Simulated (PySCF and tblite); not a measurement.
Results of a calculation; reference values are marked as such.
C4H3F3O2, numbered as in [CH3:1][O:2][C:3](=[O:4])[C:5]([F:6])=[C:7]([F:8])[F:9].

Free energies: CAM-B3LYP-D3(BJ)/pcSseg-1 (IEF-PCM, tetrahydrofuran) on GFN2-xTB structures plus GFN2-xTB thermal terms, symmetry and mirror images included. Conformers within 2.5 kcal/mol (GFN2-xTB free energy) were kept, 10 at most. GIAO shieldings: CAM-B3LYP/pcSseg-1 (IEF-PCM, tetrahydrofuran). Shifts are against TMS (¹H), TMS (¹³C) at the same level. (PySCF 2.14, tblite 0.8.)

Torsions listed: C1–O2–C3–O4, O2–C3–C5–F6.

| conformer | shape | symmetry | E(GFN2) kcal/mol | E(DFT) kcal/mol |
| --- | --- | --- | --- | --- |
| 1 | 0°, 0° | Cs | 0.00 | 0.00 |
| 2 | 0°, 180° | Cs | 0.75 | 0.27 |

**Question.** How much do the weights at 298.15 K and the averaged shift of C7 depend on how the conformers are weighted?

**Answer.** 
```json
{"weighting": "DFT energy with thermal terms, symmetry and mirror images (full scheme)", "1 (%)": "60", "2 (%)": "40", "δ (ppm)": "178.8", "rms dipole (D)": "2.68"}
{"weighting": "DFT energy with symmetry and mirror images", "1 (%)": "61", "2 (%)": "39", "δ (ppm)": "178.8", "rms dipole (D)": "2.66"}
{"weighting": "bare DFT energy", "1 (%)": "61", "2 (%)": "39", "δ (ppm)": "178.8", "rms dipole (D)": "2.66"}
{"weighting": "GFN2-xTB energy with symmetry and mirror images", "1 (%)": "78", "2 (%)": "22", "δ (ppm)": "178.3", "rms dipole (D)": "2.42"}
{"weighting": "GFN2-xTB free energy", "1 (%)": "77", "2 (%)": "23", "δ (ppm)": "178.3", "rms dipole (D)": "2.44"}
{"weighting": "leading conformer alone", "1 (%)": "100", "2 (%)": "0", "δ (ppm)": "177.7", "rms dipole (D)": "2.07"}
{"weighting": "equal weights", "1 (%)": "50", "2 (%)": "50", "δ (ppm)": "179.1", "rms dipole (D)": "2.81"}
{"weighting": "full scheme, search stopped after three starts", "1 (%)": "100", "2 (%)": "0", "δ (ppm)": "177.7", "rms dipole (D)": "2.07"}
```

The largest departure from the full scheme, 1.1 ppm, comes with: leading conformer alone.

The minima are those of GFN2-xTB; planar forms about aryl–S or allylic bonds may be saddles in DFT.


Conformer gaps in pcSseg-1 on xTB geometries can be 2 kcal/mol off for S=O, P=O and other polar bonds.

Cost: the run behind this (12 atoms in its input) took 97 s (wall time) on one thread of Arm Neoverse V2. The host was shared with other jobs, which can slow a run.
